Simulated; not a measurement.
A structure relaxed at PBE-D4/def2-SVP, charge 0, singlet:

```xyz
21

C    -0.6606   -0.4839   -0.3456
C    -1.7584   -1.2900   -0.9241
C    -0.5960    2.8819   -1.1309
C     2.5690   -1.4008   -1.1696
C    -0.4449   -0.3606    3.1024
O     0.3480    2.2478   -0.3000
O     2.2468   -0.3200   -0.3264
O     0.4407    0.3045    2.2325
W     0.6553    0.4823    0.3476
H    -2.7550   -0.9393   -0.5758
H    -1.7644   -1.2410   -2.0354
H    -1.6733   -2.3633   -0.6444
H    -1.3803    2.1704   -1.4736
H    -0.0896    3.3115   -2.0238
H    -1.0863    3.7155   -0.5803
H     1.6545   -1.9200   -1.5341
H     3.2014   -2.1346   -0.6220
H     3.1472   -1.0380   -2.0484
H    -1.2196   -0.9280    2.5396
H    -0.9527    0.3762    3.7639
H     0.1182   -1.0705    3.7482
```

Question: Give its formula, name or SMILES and point group.

Answer: W(CMe)(OMe)3 (C5H12O3W). Point group C3v (tolerance 0.1 Å).

Question: Summarise the bond lengths by kind (pairs closer than 1.2 times the sum of covalent radii, bridged metal pairs left out).

Answer: 3 × C–O 1.41 Å; 3 × O–W 1.91 Å; 1 × C–W 1.77 Å; 1 × C–C 1.48 Å; 12 × C–H 1.11 Å. The metal has 4 neighbours: C 1.77 Å, O 1.91 Å, O 1.91 Å, O 1.91 Å.

In the def2 sets W takes a core potential; there is no spin–orbit coupling. The restricted singlet is unstable towards broken spin symmetry in Hartree–Fock (as tested in another run); at PBE-D4/def2-SVP this wasn't settled. Another isomer (singlet) lies 0.98 eV lower at PBE0-D4/def2-TZVP; other spin states weren't run for this one.

Timing: the PBE-D4/def2-SVP relaxation behind this (21 atoms in its input) took 31 s of wall time on 4 threads of Arm Neoverse N1. Command: `dft run in.yaml --threads 4 --pin off --events-out ev --progress --plain --max-ram 4787MiB`. The host was shared, so the time is rough. The program was a development build.
